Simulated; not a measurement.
Kr4+, configuration [Ar] 3d9 4s2 4p2 4f1 (not the ground configuration). All-electron calculation, Dirac Kohn-Sham, LDA (Slater exchange, Perdew-Zunger correlation), spin-unpolarised, spherical densities, finite nucleus; open shells fill j = l - 1/2 first; Fermi nuclear charge, rms radius 4.1884 fm. Program: a radial shooting solver on a logarithmic mesh with Libxc functionals.

X-ray form factor f0, the Fourier transform of the density (f0(0) = 32):

| sin(theta)/lambda (1/angstrom) | f0 (electrons) |
|---|---|
| 0.05 | 31.550 |
| 0.1 | 30.391 |
| 0.15 | 28.887 |
| 0.2 | 27.279 |
| 0.25 | 25.663 |
| 0.3 | 24.084 |
| 0.4 | 21.160 |
| 0.5 | 18.603 |
| 0.6 | 16.350 |
| 0.8 | 12.570 |
| 1 | 9.784 |
| 1.25 | 7.610 |
| 1.5 | 6.406 |
| 2 | 5.070 |

Timing: the run behind this needed 0.13 s (wall time) on one thread (processor not recorded).
